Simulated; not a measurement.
The numbers below are computed, except where a source is named.
Ga I, 31 electrons, occupied as [Ar] 3d10 4s1 4p1 5p1 (not the ground configuration).

Level of theory: Dirac Kohn-Sham, exchange-only PBE, spin-unpolarised, spherical densities, finite nucleus; open shells fill j = l - 1/2 first; Fermi nuclear charge, rms radius 3.9973 fm (a radial shooting solver on a logarithmic mesh with Libxc functionals).

Energy parts (eV):
| part | energy |
|---|---|
| total | -52849.367 |
| kinetic | 53934.468 |
| electron-nucleus | -127394.145 |
| Hartree | 22620.757 |
| exchange | -2010.446 |

Orbitals (lengths in bohr, moments of r in powers of bohr; r(max) is where P^2 peaks; r(90%) holds 90 % of the orbital's charge):
\begin{tabular}{lrrrrrr}
orbital & occ. & eigenvalue (eV) & <r^2> & r(90%) & <1/r> & r(max) \\ \hline
1s1/2 & 2 & -10233.89 & 0.003178 & 0.0868 & 31.30 & 0.03178 \\
2s1/2 & 2 & -1267.580 & 0.05592 & 0.337 & 6.884 & 0.1825 \\
2p1/2 & 2 & -1122.873 & 0.04356 & 0.308 & 6.844 & 0.1445 \\
2p3/2 & 4 & -1095.208 & 0.04507 & 0.313 & 6.669 & 0.1473 \\
3s1/2 & 2 & -153.6155 & 0.4909 & 0.977 & 2.192 & 0.5645 \\
3p1/2 & 2 & -106.8692 & 0.5330 & 1.04 & 2.062 & 0.5612 \\
3p3/2 & 4 & -103.2398 & 0.5503 & 1.05 & 2.019 & 0.5695 \\
3d3/2 & 4 & -25.0521 & 0.8412 & 1.38 & 1.660 & 0.5312 \\
3d5/2 & 6 & -24.5889 & 0.8548 & 1.39 & 1.647 & 0.5341 \\
4s1/2 & 1 & -13.4364 & 5.629 & 3.33 & 0.5915 & 1.835 \\
4p1/2 & 1 & -6.2653 & 9.707 & 4.46 & 0.4510 & 2.282 \\
4p3/2 & 0 & -6.0959 & 10.01 & 4.52 & 0.4433 & 2.319 \\
5s1/2 & 0 & -1.8151 & 55.39 & 10.3 & 0.1848 & 5.863 \\
5p1/2 & 1 & -0.8261 & 110.1 & 14.6 & 0.1307 & 8.365 \\
5p3/2 & 0 & -0.8104 & 112.4 & 14.8 & 0.1293 & 8.443 \\
4d3/2 & 0 & -0.5027 & 101.6 & 14.8 & 0.1403 & 7.578 \\
4d5/2 & 0 & -0.5009 & 102.1 & 14.9 & 0.1399 & 7.590 \\
\end{tabular}

The highest occupied level is 5p1/2 at -0.826 eV. The configuration is held as typed, so some empty levels lie below it. The density falls to 0.001 e/bohr^3 at r = 4.06 bohr. The electron density at the nucleus is 2.824e+04 e/bohr^3. Summed over all electrons, <r^2> = 138.5 bohr^2, which gives a Langevin (diamagnetic) susceptibility term of -110 x 10^-6 cm^3/mol.

The run behind this needed 0.24 s of wall time on one thread (processor not recorded).
